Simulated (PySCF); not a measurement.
# Computed properties of 1,5-cyclooctadiene (C₈H₁₂), SMILES C1=CCCC=CCC1

1,5-cyclooctadiene (C8H12), SMILES C1=CCCC=CCC1. The structure is a stationary point at PBE0-D3(BJ)/def2-SVP. It is the chair conformer of the (Z,Z) isomer, not the more stable twist-boat, and its zero dipole moment follows from the chair's inversion centre. Other conformers were not sampled. All values are computed for the isolated molecule unless a solvent is named; none is compared with measurement here.

**Structure.** The optimised structure has C2h symmetry. All 54 harmonic modes at PBE0-D3(BJ)/def2-SVP (PySCF) are real, so it is a minimum. With heavy atoms numbered as in [CH:1]1=[CH:2][CH2:3][CH2:4][CH:5]=[CH:6][CH2:7][CH2:8]1, the shortest bond between them is C1–C2 at 1.338 Å and the longest C7–C8 at 1.550 Å.

**Vibrations.** The strongest infrared lines (harmonic, unscaled, degenerate partners summed) lie at 757 cm⁻¹ (81 km/mol, H 67 %, C 33 %), 3122 cm⁻¹ (63 km/mol, H 91 %, C 9 %), 3184 cm⁻¹ (55 km/mol, H 91 %, C 9 %). The softest mode is at 89 cm⁻¹ and the zero-point energy is 113.2 kcal/mol.

**Electronic structure.** B3LYP/def2-SVP (PySCF) places the frontier levels at -6.40 and 0.12 eV, a gap of 6.52 eV, and gives a dipole moment of 0.00 D and a mean polarisability of 81.8 bohr³.

**Excitations.** TDA-CAM-B3LYP/def2-SVPD (PySCF) has S1 at 6.39 eV (194 nm, f = 0.000, dark); the most intense of the 6 singlets computed lies at 6.90 eV (f = 0.06). T1 (TDA) is at 4.09 eV, 2.30 eV under S1. No vertical singlet excitation falls in the visible range (under 3.1 eV).

**NMR.** GIAO shifts at PBE0/pcSseg-1 (PySCF) (non-relativistic, atoms alike by connectivity averaged): ¹³C from 34.0 to 145.9 ppm against TMS; ¹H from 2.3 to 6.6 ppm against TMS.
